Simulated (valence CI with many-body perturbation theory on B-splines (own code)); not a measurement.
Mc109+: fill in the table

Method: relativistic CI+MBPT: four valence electrons over a frozen Dirac-Fock core [He], radial functions for each j: 11 s, 11 p, 10 d, 8 f, 5 g, 2 h, with the one-electron correlation potential Σ1 (screened to all orders), the two-electron term Σ2, the three-electron term Σ3, Breit, model QED; selected single and double excitations, second order for the rest, scaled by the run's own slope (own B-spline code, finite nucleus).

The last digits are not significant, and no measured levels were compared; by estimate large intervals hold to a few tenths of a per cent, small ones and those within an open d or f shell to about a per cent. Among the levels kept, up to 2000 cm⁻¹ of a level comes from second order outside the variational space, and about a tenth of that is noise between levels of different J, which matters for small intervals. The start configuration was taken from a lighter ion of the sequence.

| Level | E (Ry) |
| --- | --- |
| (2s^2 2p1/2^2) J=0 | 0.0 |
| (2s^2 2p1/2 2p3/2) J=1 | 961.1 |
| (2s^2 2p1/2 2p3/2) J=2 | 961.5 |
| (2s 2p1/2^2 2p3/2) J=2 | 998.4 |
| (2s 2p1/2^2 2p3/2) J=1 | ? |
| (2s^2 2p3/2^2) J=2 | 1934.2 |
| (2s^2 2p3/2^2) J=0 | ? |
| (2s 2p1/2 2p3/2^2) J=2 [a] | ? |
| (2s 2p1/2 2p3/2^2) J=3 | 1961.4 |
| (2s 2p1/2 2p3/2^2) J=0 | 1974.2 |
| (2s 2p1/2 2p3/2^2) J=2 [b] | 1976.5 |
| (2s 2p1/2 2p3/2^2) J=1 [a] | 1976.8 |
| (2s 2p1/2 2p3/2^2) J=1 [b] | 1977.0 |
| (2p1/2^2 2p3/2^2) J=2 | ? |
| (2p1/2^2 2p3/2^2) J=0 | ? |
| (2s^2 2p1/2 3s) J=0 | ? |
| (2s^2 2p1/2 3s) J=1 | 2436.0 |
| (2s^2 2p1/2 3p1/2) J=1 | 2445.3 |
| (2s^2 2p1/2 3p1/2) J=0 | 2455.1 |
| (2s 2p1/2^2 3s) J=1 | 2471.3 |

Levels are named by their leading jj configuration (3d3/2^4 stands for four electrons in 3d with j = 3/2), which in mixed levels can hold well under half, so a name can repeat and another be missing. Letters in brackets count levels of one name in rising energy.

Question: The levels stand in rising order. What does the calculation give for the missing energies?

Answer: (2s 2p1/2^2 2p3/2) J=1 1011.3; (2s^2 2p3/2^2) J=0 1943.5; (2s 2p1/2 2p3/2^2) J=2 [a] 1959.1; (2p1/2^2 2p3/2^2) J=2 2016.5; (2p1/2^2 2p3/2^2) J=0 2025.9; (2s^2 2p1/2 3s) J=0 2436.0.

Run time: a run of the calculation behind this took 1.8 min on one thread of Arm Neoverse V2. The host was shared with other jobs.
